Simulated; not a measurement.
Cost and result up the ladder for CrCl tetracyanoporphyrin (C₂₄H₈ClCrN₈) (42 atoms). Total charge 0; quartet. Geometry: PBE-D4/def2-SVP.

```xyz
42

N     3.642   -4.418   -1.975
C     2.942   -3.562   -1.580
C     2.092   -2.517   -1.094
C     2.497   -1.187   -1.332
C     3.711   -0.822   -2.025
C     3.743    0.548   -2.058
C     2.549    1.003   -1.385
N     1.801   -0.065   -0.935
C     2.207    2.360   -1.212
C     3.105    3.339   -1.747
N     3.844    4.142   -2.181
C     1.052    2.830   -0.554
C     0.728    4.227   -0.385
C    -0.464    4.272    0.291
C    -0.853    2.901    0.527
N     0.085    2.028    0.017
C    -2.034    2.518    1.195
C    -2.897    3.563    1.659
N    -3.602    4.419    2.043
C    -2.433    1.189    1.444
C    -3.647    0.824    2.138
C    -3.678   -0.547    2.172
C    -2.484   -1.002    1.499
N    -1.725    0.067    1.068
C    -2.148   -2.358    1.316
C    -3.057   -3.338    1.831
N    -3.800   -4.141    2.257
C    -0.987   -2.828    0.668
C    -0.663   -4.226    0.499
C     0.528   -4.270   -0.178
C     0.917   -2.899   -0.415
N    -0.009   -2.027    0.116
H     4.439   -1.534   -2.430
H     4.503    1.205   -2.496
H     1.344    5.060   -0.742
H    -1.039    5.149    0.610
H    -4.373    1.536    2.544
H    -4.437   -1.203    2.613
H    -1.277   -5.059    0.860
H     1.104   -5.147   -0.494
Cr   -0.072   -0.001   -0.127
Cl   -1.151   -0.023   -2.026
```

The program on 2 threads of AMD EPYC 7R13 on a shared host and a share (18 GiB) of an NVIDIA H100 80GB HBM3. Times are rough, and most runs start from the orbitals of an earlier one. PBE0-D4/def2-SVP serves as the yardstick here, not as an exact answer. Differences are given only for rows in sets of like size (and for xTB, whose basis is part of the method), since another set adds its own error. Binding counts from free atoms at the same level (N quartet, C triplet, H doublet, Cr septet, Cl doublet; other spins of the atoms weren't run), without zero-point energy or a counterpoise term.

The 6-31G sets use Cartesian d functions. B3LYP takes the VWN-RPA correlation. Single mean-field runs in def2-SVP, def2-mTZVP are fitted with def2-universal-jkfit.

Run but left out: HF/6-31G, HF/def2-SVP (⟨S²⟩ 6.38 to 6.78, where a pure state has 3.75).

```csv
level,functions,binding energy per atom (eV),difference from PBE0-D4/def2-SVP (eV)
B3LYP-D4/6-31G,346,5.51,–
B3LYP-D4/def2-SVP,537,5.76,-0.10
r2SCAN-D4/def2-mTZVP,687,5.64,–
BLYP-D4/def2-SVP,537,5.86,0.00
PBE-D4/def2-SVP,537,6.10,0.24
r2SCAN-D4/def2-SVP,537,5.78,-0.08
PBE0-D4/def2-SVP (with forces),537,5.86,0.00
```

(1) Estimate how long each takes.

## Answers

(1) BLYP-D4/def2-SVP 7.5 s; PBE-D4/def2-SVP 7.5 s; B3LYP-D4/def2-SVP 8.6 s; r2SCAN-D4/def2-SVP 11 s; B3LYP-D4/6-31G 11 s; PBE0-D4/def2-SVP (with forces) 13 s; r2SCAN-D4/def2-mTZVP 14 s. On shared hardware such times vary by a factor of up to 3.
